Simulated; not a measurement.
All-electron atom: Ba IV in [Kr] 4d10 5s2 5p5.

All-electron calculation, scalar-relativistic Kohn-Sham, SCAN, spin-polarised, spherical densities, finite nucleus; open shells are filled with parallel spins first (spin-orbit coupling, left out, can overturn this in heavy ions); meta-GGA in the generalised Kohn-Sham scheme; Fermi nuclear charge, rms radius 4.8378 fm. Program: a radial shooting solver on a logarithmic mesh with Libxc functionals.

Energy parts (hartree):
| part | energy |
|---|---|
| total | -8134.8622 |
| kinetic | 8587.6503 |
| electron-nucleus | -19632.3298 |
| Hartree | 3107.6775 |
| exchange-correlation | -197.8601 |

Orbitals (lengths in bohr, moments of r in powers of bohr; <r^-3> diverges for s and p1/2; r(90%) holds 90 % of the orbital's charge):
orbital	occ.	eigenvalue (hartree)	r(90%)	<r^4>	<r^-3>
1s up	1	-1372.427	0.0461	2.077e-06	-
1s down	1	-1372.425	0.0461	2.077e-06	-
2s up	1	-218.4351	0.170	0.0003466	-
2s down	1	-218.4339	0.170	0.0003465	-
2p up	3	-195.8299	0.157	0.0002528	7028
2p down	3	-195.8277	0.157	0.0002528	7028
3s up	1	-47.15295	0.428	0.01428	-
3s down	1	-47.15132	0.428	0.01427	-
3p up	3	-39.84733	0.434	0.01499	1386
3p down	3	-39.84503	0.434	0.01499	1386
3d up	5	-29.26644	0.417	0.01275	189.8
3d down	5	-29.26371	0.417	0.01275	189.8
4s up	1	-10.11258	0.967	0.3820	-
4s down	1	-10.10784	0.967	0.3820	-
4p up	3	-7.74102	1.04	0.5081	286.9
4p down	3	-7.73660	1.04	0.5069	286.6
4d up	5	-4.29240	1.21	0.9120	31.86
4d down	5	-4.28591	1.20	0.9025	31.90
5s up	1	-2.17908	2.30	12.19	-
5s down	1	-2.13646	2.31	12.26	-
5p up	3	-1.58428	2.63	20.59	42.86
5p down	2	-1.54276	2.64	21.00	42.70

The highest occupied level is 5p down at -41.981 eV. For comparison, the ionisation energy in NIST's Atomic Spectra Database is 47.0 eV (semi-empirical). In exact Kohn-Sham theory the highest level is minus the ionisation energy, but local and semilocal functionals leave it too shallow, through self-interaction and a potential that decays too fast; potentials with the right tail come closer. Summed over all electrons, <r^2> = 38.24 bohr^2, which gives a Langevin (diamagnetic) susceptibility term of -30.3 x 10^-6 cm^3/mol. The density falls to 0.001 e/bohr^3 at r = 3.54 bohr. The electron density at the nucleus is 3.342e+05 e/bohr^3 (large components only). Spin moment in Bohr magnetons: 1.

The calculation behind this took 0.27 s of wall time on one thread (processor not recorded).
